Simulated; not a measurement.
Results of a calculation; reference values are marked as such.
Es16+, 83 electrons, occupied as [Hg] 5f3. Code: a radial shooting solver on a logarithmic mesh with Libxc functionals. Model: scalar-relativistic Kohn-Sham, exchange-only LDA, spin-polarised, spherical densities, point nucleus; open shells are filled with parallel spins first (spin-orbit coupling, left out, can overturn this in heavy ions).

Normalised radial functions P(r) = r R(r), r in bohr:

```
   r/bohr * 5d down, o 6s down, + 5f up (the largest magnitude, 1.38, reaches the edge; | marks zero, & curves that meet)
0.0005831                             & o
0.0006734                             & o
0.0007715                             & o
 0.000891                             & o
 0.001021                             & o
 0.001179                             & o
 0.001351                             & o
 0.001547                             &  o
 0.001787                             &  o
 0.002048                             &  o
 0.002365                             &  o
 0.002709                             &  o
 0.003129                             &  o
 0.003585                             &   o
 0.004107                             &   o
 0.004743                             &   o
 0.005434                             &  o
 0.006275                             &  o
  0.00719                             &  o
 0.008303                             &  o
 0.009513                             & o
   0.0109                             &o
  0.01259                             &*
  0.01442                            o+*
  0.01665                           o +*
  0.01908                          o  +*
  0.02204                         o   + *
  0.02525                        o    +  *
  0.02892                        o    +   *
   0.0334                        o    +    *
  0.03827                        o    |+    *
   0.0442                          o  |+     *
  0.05063                           o |+       *
  0.05848                             |o+       *
    0.067                             | +o       *
  0.07676                             |  +  o    *
  0.08864                             |    + o   *
   0.1016                             |     +o *
   0.1173                             |    o* +
   0.1344                             | &       +
   0.1552                         * o |           +
   0.1778                    * o      |            +
   0.2037                *  o         |            +
   0.2352             *     o         |            +
   0.2695              *       o      |          +
   0.3113                  *          o      +
   0.3566                         *   | +   o
   0.4118                        +    |     *     o
   0.4718                  +          |             o*
   0.5406            +                |          o          *
   0.6243        +                    |   o                      *
   0.7153     +                 o     |                          *
    0.826     +       o               |                       *
   0.9464       &                     |                  *
    1.093     o     +                 |            *
    1.252        o       +            |       *
    1.435             o      +        |   *
    1.657                   o    +    | *
    1.898                        o +  |*
    2.192                           o+*
    2.511                            o&
      2.9                             &
    3.323                             &
```

5d down: eigenvalue -428.67 eV, 2 radial nodes at r = 0.141, 0.377 bohr, <r> = 0.721 bohr, 90 % of the charge inside 1.03 bohr. 6s down: eigenvalue -322.26 eV, 5 radial nodes at r = 0.0133, 0.0560, 0.144, 0.314, 0.659 bohr, <r> = 1.09 bohr, 90 % of the charge inside 1.51 bohr. 5f up: eigenvalue -290.06 eV, 1 radial node at r = 0.372 bohr, <r> = 0.852 bohr, 90 % of the charge inside 1.25 bohr.

The calculation behind this took 0.38 s of wall time on one thread (processor not recorded).
